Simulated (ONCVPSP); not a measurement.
Before and after: ONCV potential for No (Z = 102)

nobelium (No), optimised norm-conserving Vanderbilt (ONCV), made with ONCVPSP 4.0.1 (PBEsol, scalar-relativistic). Core [Xe] 4f14 5d10, reference 5f14 6s2 6p6 7s1.5 7p0.5. Waves: 6s+7s: rc 1.60 bohr, ncon 3, nbas 7, qcut 6 1/bohr, 2 projectors; 6p+7p: rc 2.10 bohr, ncon 5, nbas 9, qcut 6.6 1/bohr, 3 projectors, debl 0.9 Ha; d scattering state at 0.34 Ha: rc 2.05 bohr, ncon 5, nbas 10, qcut 5 1/bohr, 2 projectors, debl 0.4 Ha; 5f: rc 1.55 bohr, ncon 5, nbas 10, qcut 11.4 1/bohr, 3 projectors, debl 2.8 Ha. Local part: polynomial inside 1.20 bohr (lpopt 5, dvloc0 6 Ha). Core correction: Teter function, fcfact 5.75, rcfact 1.1.

In the d channel the program set the typed energies aside and used 0.050, 0.450 Ha.

All-electron outer shells of the reference configuration (PBEsol, scalar-relativistic, ld1.x):

| shell | level (eV) | outermost node (bohr) | outermost maximum (bohr) |
| --- | --- | --- | --- |
| 5d | -147.52 | 0.36 | 0.65 |
| 6s | -65.21 | 0.64 | 1.09 |
| 6p | -26.77 | 0.73 | 1.35 |
| 5f | -6.89 | 0.36 | 0.79 |
| 7s | -4.82 | 1.45 | 3.04 |
| 7p | -1.24 | 1.94 | 4.89 |

Change: p: qcut 8.3.

Cutoffs: the cutoffs (Ha) at which the residual kinetic energy of the hardest occupied pseudo-wave falls to 1 and 0.1 mHa per electron; they do not see the model core or the augmentation charge, which bear on the density cutoff. Errors are all-electron minus pseudo energies relative to the spin-unpolarised reference configuration.

Problem. What does the change do?

Solution. The potential gets neither clearly harder nor softer (55 Ha and 60 Ha → 55 Ha and 60 Ha); the f channel sets the loose cutoff, while the largest relative change is in p, which becomes harder; the errors of the 4 common tests hardly move; neither file shows a bound ghost.

| quantity | base | changed |
| --- | --- | --- |
| cutoff, loose | 55 Ha | 55 Ha |
| cutoff, tight | 60 Ha | 60 Ha |
| loose cutoff by channel | s 16 Ha, p 16 Ha, f 55 Ha | s 16 Ha, p 21 Ha, f 55 Ha |
| bound ghosts | none | none |
| GHOST(+) flags under 300 eV | s at 68.3 eV, p at 297.2 eV | s at 68.3 eV |
| error for 5f14 6s2 6p6 7s2 7p0, meV [ΔE -1.74 eV] | +1.5 | +1.5 |
| error for 5f14 6s2 6p6 7s1 7p0, meV [ΔE 5.16 eV] | -3.7 | -3.7 |
| error for 5f14 6s2 6p6 7s0 7p0, meV [ΔE 18.00 eV] | -12 | -12 |
| error for 5f14 6s2 6p6 7s1 7p1, meV [ΔE 1.83 eV] | -1.6 | -1.6 |
| s: phases at 1.63 bohr within 0.05 rad from the reference energy up to (Ha; the scan ends near 5) | 2.2 | 2.2 |
| p: phases at 2.13 bohr within 0.05 rad from the reference energy up to (Ha; the scan ends near 5) | to the end of the scan | to the end of the scan |
| d: phases at 2.08 bohr within 0.05 rad from the reference energy up to (Ha; the scan ends near 5) | 3.6 | 3.6 |
| f: phases at 1.58 bohr within 0.05 rad from the reference energy up to (Ha; the scan ends near 5) | to the end of the scan | to the end of the scan |
| rms error of d²Exc/dni dnj with the model core, mHa | 1.77 | 1.75 |

Of two timed runs behind this, the shorter took 7.7 s of wall time and the longer 8 s, on one thread (processor not recorded).
